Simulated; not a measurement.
PBE against PBE0 for SnI3. Each level is taken at its own relaxed geometries (where no basis is named, def2-TZVP with def2 ECPs; DFT functionals carry a dispersion term only where D3 is named).

The structure compared is the lowest at PBE0 among those that both levels reach and that pass the checks made (modes over 15 cm⁻¹, clear bonding, no singlet with degenerate open orbitals and, where defined, T1 under 0.022 for singlets or 0.03 for open shells and <S²> within 0.1 of the pure value). Its geometry at PBE0:

```xyz
4

Sn     0.1933     0.5367     0.3697
I      2.3631    -0.5779    -0.8131
I     -0.9940    -1.2926     1.9797
I     -1.5624     1.3338    -1.5363
```
Charge 0, spin multiplicity 2.

```json
[
 {"quantity": "mean I–Sn bond of the doublet (Å)", "PBE": "2.752", "r2SCAN": "2.720", "PBE0": "2.711", "PBE − PBE0": "+0.041"},
 {"quantity": "highest mode of the doublet (cm⁻¹)", "PBE": "188", "r2SCAN": "199", "PBE0": "203", "PBE − PBE0": "-15"},
 {"quantity": "harmonic zero-point energy of the doublet (kcal/mol)", "PBE": "0.95", "r2SCAN": "1.01", "PBE0": "1.03", "PBE − PBE0": "-0.08"}
]
```

Open shells are unrestricted. Only some starts were tried; other isomers or loose complexes may lie lower. Multiplicity 4 is left out (borderline bonding at PBE0). Modes are matched by rank, not by symmetry. The multiplicity alone is fixed; the levels may sit in different spatial states. 

PBE0 is itself an approximate functional, so these are differences between two approximations. Differences are taken before rounding.
Like structures have the same bonds, angles within 12° and torsions within 30°; open shells and d-metal species must also agree within 0.045 Å and 12 % in the top mode, and such a diatomic may not be both longer by over 0.015 Å and stiffer by over 3 % at one level, to screen out the grossest mismatches of electronic state.
Spin–orbit coupling is left out, which matters for heavy atoms.
Bonds are judged by distance (1.2 times the sum of covalent radii, 1.32 for bridging hydrogen, 1.5 where pieces are held stiffly; atoms across a flat four-ring of two O, N, S or halogen bridges, and doubly bridged s-block atoms, are not joined).
